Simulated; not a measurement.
CHO$_{2}$ (SMILES O=[C]O), doublet, geometry from GFN2-xTB, atoms displaced at random by about 0.05 Å a coordinate.

The input:
Input:
```yaml
crystal:
  periodic: [false, false, false]
  atoms:
    - {symbol: O, position_ang: [-0.98888884, -0.35728658, 0.03213890]}
    - {symbol: C, position_ang: [0.04867839, 0.34882446, -0.03805703]}
    - {symbol: O, position_ang: [1.23329193, 0.22379125, 0.04187013]}
    - {symbol: H, position_ang: [-0.85104945, -1.37320802, -0.06881344]}
basis:
  gaussian:
    orbitals: 6-31G*
hamiltonian:
  xc: pbe0
magnetization: {spin_polarized: true, initial_magnetization: 1}
relax: {}
```

What is the computed <S^2> (PBE0/6-31G*)?

0.753

Give the total energy at the end of the optimisation at the level PBE0/6-31G*.

-188.887095 Ha

Predict the Mulliken (on the basis functions themselves) charges in atom order from PBE0/6-31G*.

O1 -0.52, C2 0.44, O3 -0.35, H4 0.42

Estimate the number of basis functions that PBE0/6-31G* returns for this input.

47

Estimate the dipole moment that PBE0/6-31G* returns for this input.

2.01 D
